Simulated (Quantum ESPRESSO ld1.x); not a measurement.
The run below uses ld1.x (Quantum ESPRESSO 7.5).

```
 &input
    zed=100.0,
    iswitch=1,
    rel=1,
    dft='BLYP',
    config='[Rn] 5f9.5 6d1 7p0.5',
    prefix='ld1',
    max_out_wfc=37,
    file_charge='ld1.rho',
 /
```

Command: `OMP_NUM_THREADS=1 ld1.x < ld1.in > ld1.out`

Output:

```
     Program LD1 v.7.5 starts

     --------------------------- All-electron run ----------------------------

     scalar relativistic calculation

     atomic number is100.00
     dft =BLYP   lsd =0 sic =0 latt =0  beta=0.20 tr2=1.0E-14
     Exchange-correlation= BLYP
                           (   1   3   1   3   0   0   0)
     mesh =2153 r(mesh) = 100.56757 a.u. xmin = -8.00 dx = 0.00800
     1 Ry =  13.60569312 eV, c = 137.03599908

     n l     nl                  e(Ry)          e(Ha)          e(eV)
     1 0     1S 1( 2.00)    -10513.7444     -5256.8722   -143046.7800
     2 0     2S 1( 2.00)     -2033.9617     -1016.9809    -27673.4587
     2 1     2P 1( 6.00)     -1630.8169      -815.4085    -22188.3945
     3 0     3S 1( 2.00)      -529.0431      -264.5216     -7197.9983
     3 1     3P 1( 6.00)      -419.4106      -209.7053     -5706.3719
     4 0     4S 1( 2.00)      -143.2987       -71.6494     -1949.6785
     4 1     4P 1( 6.00)      -107.6738       -53.8369     -1464.9770
     3 2     3D 1(10.00)      -337.3122      -168.6561     -4589.3661
     5 0     5S 1( 2.00)       -35.2659       -17.6330      -479.8172
     5 1     5P 1( 6.00)       -23.8277       -11.9139      -324.1928
     4 2     4D 1(10.00)       -76.3999       -38.1999     -1039.4730
     6 0     6S 1( 2.00)        -7.1485        -3.5743       -97.2607
     5 2     5D 1(10.00)       -13.0768        -6.5384      -177.9186
     4 3     4F 1(14.00)       -44.7742       -22.3871      -609.1837
     6 1     6P 1( 6.00)        -4.3461        -2.1731       -59.1318
     5 3     5F 1( 9.50)        -3.2151        -1.6076       -43.7439
     6 2     6D 1( 1.00)        -2.0061        -1.0030       -27.2943
     7 1     7P 1( 0.50)        -1.4176        -0.7088       -19.2880

     final scf error:  7.5E-15 reached in  36 iterations

     Etot =  -69464.954998 Ry,  -34732.477499 Ha, -945118.860510 eV

     Ekin =   85382.905622 Ry,   42691.452811 Ha, 1161693.611847 eV
     Encl = -178979.794360 Ry,  -89489.897180 Ha,-2435144.157281 eV
     Eh   =   25233.201361 Ry,   12616.600680 Ha,  343315.194224 eV
     Exc  =   -1101.267621 Ry,    -550.633811 Ha,  -14983.509300 eV

     normalization and overlap integrals

     s(1S/1S) =  1.000000  <r> =   0.0120  <r2> =    0.0002  r(max) =   0.0069
     s(1S/2S) = -0.067323
     s(1S/3S) = -0.029176
     s(1S/4S) = -0.014986
     s(1S/5S) = -0.007813
     s(1S/6S) = -0.003591
     s(2S/2S) =  1.000000  <r> =   0.0502  <r2> =    0.0030  r(max) =   0.0422
     s(2S/3S) = -0.019583
     s(2S/4S) = -0.009550
     s(2S/5S) = -0.004915
     s(2S/6S) = -0.002252
     s(2P/2P) =  1.000000  <r> =   0.0481  <r2> =    0.0028  r(max) =   0.0371
     s(2P/3P) = -0.014286
     s(2P/4P) = -0.006672
     s(2P/5P) = -0.003302
     s(2P/6P) = -0.001349
     s(2P/7P) = -0.000557
     s(3S/3S) =  1.000000  <r> =   0.1299  <r2> =    0.0194  r(max) =   0.1204
     s(3S/4S) = -0.007164
     s(3S/5S) = -0.003531
     s(3S/6S) = -0.001602
     s(3P/3P) =  1.000000  <r> =   0.1364  <r2> =    0.0216  r(max) =   0.1253
     s(3P/4P) = -0.005752
     s(3P/5P) = -0.002726
     s(3P/6P) = -0.001104
     s(3P/7P) = -0.000455
     s(4S/4S) =  1.000000  <r> =   0.2790  <r2> =    0.0878  r(max) =   0.2658
     s(4S/5S) = -0.002636
     s(4S/6S) = -0.001160
     s(4P/4P) =  1.000000  <r> =   0.3048  <r2> =    0.1054  r(max) =   0.2902
     s(4P/5P) = -0.002091
     s(4P/6P) = -0.000824
     s(4P/7P) = -0.000338
     s(3D/3D) =  1.000000  <r> =   0.1247  <r2> =    0.0181  r(max) =   0.1026
     s(3D/4D) = -0.004221
     s(3D/5D) = -0.001797
     s(3D/6D) = -0.000544
     s(5S/5S) =  1.000000  <r> =   0.5654  <r2> =    0.3572  r(max) =   0.5416
     s(5S/6S) = -0.000804
     s(5P/5P) =  1.000000  <r> =   0.6418  <r2> =    0.4621  r(max) =   0.6058
     s(5P/6P) = -0.000562
     s(5P/7P) = -0.000228
     s(4D/4D) =  1.000000  <r> =   0.3149  <r2> =    0.1139  r(max) =   0.2925
     s(4D/5D) = -0.001552
     s(4D/6D) = -0.000459
     s(6S/6S) =  1.000000  <r> =   1.2170  <r2> =    1.6517  r(max) =   1.1217
     s(5D/5D) =  1.000000  <r> =   0.7386  <r2> =    0.6187  r(max) =   0.6776
     s(5D/6D) = -0.000306
     s(4F/4F) =  1.000000  <r> =   0.3046  <r2> =    0.1077  r(max) =   0.2493
     s(4F/5F) = -0.000868
     s(6P/6P) =  1.000000  <r> =   1.5067  <r2> =    2.5437  r(max) =   1.3483
     s(6P/7P) = -0.000118
     s(5F/5F) =  1.000000  <r> =   1.0164  <r2> =    1.2318  r(max) =   0.8080
     s(6D/6D) =  1.000000  <r> =   2.1745  <r2> =    5.3710  r(max) =   1.8420
     s(7P/7P) =  1.000000  <r> =   3.5544  <r2> =   14.0179  r(max) =   3.3030

     ------------------------ End of All-electron run ------------------------
```

Run on one thread of a shared host, so times are rough (Intel(R) Xeon(R) Processor @ 2.60GHz): 0.74 s of CPU time, 1.7 s wall, 36 iterations on 2153 mesh points.
